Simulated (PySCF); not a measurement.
Pa⁷⁷⁺: ionisation energy

Pa⁷⁷⁺ [Ne] 3s2 3p2 (3P) → Pa⁷⁸⁺ [Ne] 3s2 3p1 (2P), as a difference of total energies. Calculation: PySCF 2.14, in an uncontracted even-tempered set (18 s from 27 bohr⁻², ratio 2.2; 12 p from 35 bohr⁻², ratio 2.2; 5 d from 130 bohr⁻², ratio 2.4; 4 f from 200 bohr⁻², ratio 2.4; 4 g from 290 bohr⁻², ratio 2.4); the non-relativistic Hamiltonian (point nucleus). Correlated levels: outer shells: 1s2 frozen; virtual orbitals above 40 to 60 times the deepest correlated orbital energy dropped. The calculations carry no spin-orbit coupling.

```
                method  ionisation energy (eV)
                   UHF                  9856.3
                   LDA                  9857.7
                   PBE                  9859.2
                  PBE0                  9858.8
                r2SCAN                  9859.1
                 B3LYP                  9859.8
                 B97-3                  9858.3
    MP2 (outer shells)                  9856.0
SCS-MP2 (outer shells)                  9855.6
```

Spin-orbit coupling is strong in these open shells (close to jj coupling). The scalar numbers leave it out and a first-order estimate fails, so it can dominate the gap to the real levels.

The gap to the reference is mostly relativistic.

For comparison: 11100 ± 120 eV (theoretical estimate listed by NIST; NIST Atomic Spectra Database, ionization energies).
